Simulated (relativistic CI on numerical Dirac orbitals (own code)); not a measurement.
## At68+: what numerical and physical settings do to a radial Dirac CI calculation

Reference input:

```
atom At  Z=85  charge=68  electrons=17
nucleus A=210  rms_radius_fm=5.5391
hamiltonian dirac-coulomb  breit=on  qed=on  c_scale=1
orbitals kli  potential=per-configuration
slater_scale 1
correlation none
mixing on
grid step=0.0125 r_max=2
scf mixing=0.4 start=green max_iterations=150 tolerance=2e-08 node_fill=0.05
configurations
  [Ne] 3s2 3p5
  [Ne] 3s2 3p4 3d
  [Ne] 3s 3p6
  [Ne] 3s2 3p3 3d2
  [Ne] 3s 3p5 3d
end
```

Computed lowest total energy -17427.27409 Ha, first excitation 2322564.9 cm⁻¹, 41 SCF steps. Runs with settings changed; * marks those that are bad on purpose (the QED terms keep the true α when c is scaled):

```
                                   Changed    Outcome     Lowest level   ΔE (Ha)  First excitation (cm⁻¹)  SCF steps                                                           Message
                          Slater scale 1.2  converged  3s2 3p5 2P°_3/2    -0.127                2314359.7         41                                                                  
                      start potential bare  converged  3s2 3p5 2P°_3/2  7.71e-10                2322564.9         41                                                                  
end of the grid at 1.4 bohr, QED terms off  converged  3s2 3p5 2P°_3/2     -19.3                2335766.1         41                                                                  
                     speed of light × 1.25  converged  3s2 3p5 2P°_3/2       633                2267417.3         41                                                                  
      configuration list: extra electron *    refused                                                              0  configuration [Ne] 3s 3p5 3d 4s has 18 electrons, the ion has 17
         node fill of the KLI weights 50 *  converged  3s2 3p5 2P°_3/2    0.0283                2313269.1         41
```
